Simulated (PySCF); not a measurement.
The vertical singlet excitations below were computed for one of the candidates. Method: TDDFT CAM-B3LYP/def2-SVPD, vertical, gas phase, core orbitals frozen in the response (PySCF). Geometries: PBE0-D3(BJ)/def2-SVP, one conformer each. Relativistic effects are left out although some hold elements past zinc.

```csv
state,ν̃ (cm⁻¹),f,"main configurations (H = HOMO, L = LUMO)"
S1,49120,0.018,"H-2→L (53%), H→L (35%)"
S2,51050,0.018,H-1→L (85%)
S3,52000,0.292,"H→L (55%), H-2→L (30%)"
S4,54350,0.101,"H-3→L (63%), H-7→L (8%)"
S5,54750,0.073,H-4→L (78%)
S6,56750,0.0029,"H-5→L (34%), H-1→L+1 (29%), H-5→L+1 (13%)"
S7,57160,0.089,"H-5→L (45%), H-1→L+1 (25%), H-1→L (9%)"
S8,57390,0.012,"H→L+1 (47%), H-4→L+1 (11%), H-6→L (8%)"
S9,58570,0.030,"H-2→L+2 (24%), H-3→L (18%), H-7→L (16%)"
S10,58680,0.032,"H-4→L+1 (36%), H→L+1 (17%), H-4→L (11%)"
```

Question: Which structure fits?
A. `CC[Si](C)(C)C`
B. `C=C[Si](Br)(Br)C=C`
C. `C1C[C@@H]2CC[C@H](C1)C2`

Answer: B. Its S1, at 6.09 eV, is the lowest among the candidates; the nearest of the others has S1 at 7.57 eV. S1 is HOMO-2→LUMO (53%), HOMO→LUMO (35%). Löwdin shares by element: HOMO carbon 41% or more, bromine 40% or more (atoms not listed hold the other 19%); LUMO carbon 60% (atoms not listed hold the other 40%). At the same level the other candidates give, for their lowest levels:
- `CC[Si](C)(C)C`: 7.57 eV (f 0.020); 8.01 eV (f 0.080); 8.03 eV (f 0.066); 8.33 eV (f 0.035); 8.58 eV (f 0.013); T1 7.41 eV; HOMO -9.21, LUMO 1.14 eV
- `C1C[C@@H]2CC[C@H](C1)C2`: 8.13 eV (f 0.004); 8.20 eV (f 0.000); 8.38 eV (f 0.000); 8.56 eV (f 0.014); 8.73 eV (f 0.015); T1 7.92 eV; HOMO -9.60, LUMO 1.29 eV
Triplets come from the Tamm–Dancoff approximation.

Without π bonds the low states are Rydberg-like; a valence basis with one diffuse set may place them up to an eV too high.

Timing: 3 timed runs behind this (TDDFT CAM-B3LYP/def2-SVPD; inputs of 13 to 22 atoms) took 2.7 to 12 min of wall time each, on one thread of Arm Neoverse N1 or Intel Xeon at 2.5 GHz (where recorded). Some hosts were shared, so the times are rough.
